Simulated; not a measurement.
Isolated molecules relaxed with PBE0-D4/def2-TZVP; ΔE leaves out vibrations. CCSD(T)/CBS is the MP2 limit (def2-TZVPP, def2-QZVPP) plus CCSD(T) − MP2 in def2-TZVPP, frozen cores. Functionals use def2-TZVPP. B3LYP here is the variant with VWN-RPA as its local correlation; programs differ in this. One conformer a species, not always the lowest.

Consider the redistribution: `OP([SiH3])[SiH3]` + `C=[C]([AlH2])SC` → `O[P]([AlH2])[SiH3]` + `C=C([SiH3])SC`.

| level | ΔE (kJ/mol) | difference from CCSD(T)/CBS |
| --- | --- | --- |
| PBE-D4 | -12.3 | 1.5 |
| r2SCAN-D4 | -12.7 | 1.1 |
| PBE0-D4 | -13.0 | 0.8 |
| B3LYP-D4 | -11.7 | 2.1 |
| ωB97X-V | -11.7 | 2.1 |
| B2PLYP | -12.1 | 1.7 |
| PBE0 | -12.7 | 1.1 |
| MP2/def2-TZVPP | -13.5 | 0.3 |
| SCS-MP2/def2-TZVPP | -13.5 | 0.3 |
| CCSD/def2-TZVPP | -13.9 | -0.1 |
| CCSD(T)/def2-TZVPP | -13.8 | 0.0 |
| HF/def2-QZVPP | -13.1 | 0.7 |
| SCS-MP2/def2-QZVPP | -13.6 | 0.2 |
| HF/CBS(def2) | -13.1 | 0.7 |
| MP2/CBS(def2) | -13.5 | 0.3 |
| CCSD/CBS(def2) | -14.0 | -0.2 |
| CCSD(T)/CBS | -13.8 | 0 |

Largest T1 diagnostic among the species: 0.014.

CCSD(T)/CBS has its own doubt, a few kJ/mol and more with outer-core shells, so smaller differences from it don't rank the levels.

Wall-clock times of runs on species here (10 to 13 atoms): PBE-D4/def2-TZVPP single point (4 runs), 2.3 to 4.7 s each; PBE0-D4/def2-TZVP vibrational analysis (2 runs), 3.4 to 3.7 min each. They ran on 2 to 4 threads of Arm Neoverse V1 or Arm Neoverse V2 (where recorded). Some hosts were shared with other jobs. The program was a development build.
